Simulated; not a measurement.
Species: Re4+. Configuration: [Xe] 4f14 5d3.

All-electron calculation, scalar-relativistic Kohn-Sham, PBE, spin-unpolarised, spherical densities, point nucleus. Program: a radial shooting solver on a logarithmic mesh with Libxc functionals.

Energy parts (eV):
total: -454126.59
kinetic: 501965.05
electron-nucleus: -1121094.34
Hartree: 173956.36
exchange-correlation: -8953.66

Orbitals (lengths in bohr, moments of r in powers of bohr; r(max) is where P^2 peaks; r(90%) holds 90 % of the orbital's charge):
orbital  occ.  eigenvalue (eV)      <r>   r(max)       <r^4>  r(90%)
1s          2        -71712.82  0.01803  0.01124   5.452e-07  0.0329
2s          2        -12470.76  0.07620  0.06451  0.00008161   0.118
2p          6        -10887.47  0.06834  0.05303  0.00006453   0.111
3s          2        -2921.696   0.1974   0.1819    0.002989   0.289
3p          6        -2454.919   0.1979   0.1803    0.003231   0.296
3d         10        -1926.226   0.1792   0.1469    0.002493   0.278
4s          2        -645.2135   0.4405   0.4125     0.06953   0.632
4p          6        -492.1402   0.4686   0.4330     0.09278   0.681
4d         10        -300.1888   0.4999   0.4432      0.1347   0.749
5s          2        -129.5256    1.028   0.9357       2.041    1.47
5p          6         -90.6629    1.184    1.055       3.735    1.71
4f         14         -87.0833   0.5783   0.4168      0.3837   0.950
5d          3         -45.8443    1.597    1.344       13.78    2.39

The highest occupied level is 5d at -45.844 eV. Summed over all electrons, <r^2> = 32.05 bohr^2, which gives a Langevin (diamagnetic) susceptibility term of -25.4 x 10^-6 cm^3/mol.

The calculation behind this took 0.17 s of wall time on one thread (processor not recorded).
